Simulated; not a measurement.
Consider the substitution at a C–O bond: `COB(Cl)Cl` + `[OH][GeH]([OH])[F]` → `C[O][GeH]([OH])[F]` + `OB(Cl)Cl`.

Computed with an electronic-structure code on PBE0-D4/def2-TZVP structures; ΔE is electronic, products minus reactants. CCSD(T)/CBS adds triple-zeta CCSD(T) − MP2 to the extrapolated MP2 energy (def2 sets, frozen cores). This one scheme is used for every species. DFT in def2-TZVPP. B3LYP here is the variant with VWN-RPA as its local correlation; programs differ in this. For Ge outer-core shells are correlated without core-valence functions, which leaves a few kJ/mol of doubt a bond. Scalar relativity is left out up to krypton. Each species was taken in one conformer, which may not be the lowest.

Question: Is it downhill or uphill in electronic energy at CCSD(T)/CBS, and by how much? (Estimate.)

Answer: Computed: Uphill: ΔE = +0.06 eV.

Question: What do these levels give: PBE-D4, r2SCAN-D4, PBE0-D4, PBE, r2SCAN, PBE0, B3LYP, MP2/def2-TZVPP, SCS-MP2/def2-TZVPP, CCSD/def2-TZVPP, CCSD(T)/def2-TZVPP, MP2/CBS(def2)? (Best estimate.)

Answer: Computed: PBE-D4 0.06, r2SCAN-D4 0.05, PBE0-D4 0.06, PBE 0.06, r2SCAN 0.05, PBE0 0.06, B3LYP 0.06, MP2/def2-TZVPP 0.07, SCS-MP2/def2-TZVPP 0.06, CCSD/def2-TZVPP 0.05, CCSD(T)/def2-TZVPP 0.05, MP2/CBS(def2) 0.08 eV.

Largest T1 diagnostic among the species: 0.012.

Wall times of runs on species here (5 to 10 atoms): PBE-D4/def2-TZVPP single point (4 runs), 1.7 to 3.2 s each on 2 threads; CCSD(T)/def2-TZVPP single point (4 runs), 4.5 s to 3.7 min each on 2 threads, plus one NVIDIA H100 GPU for 2 of the runs. The processor was AMD EPYC 7R13 (where recorded). Some hosts and some GPUs were shared, and the program was a development build.
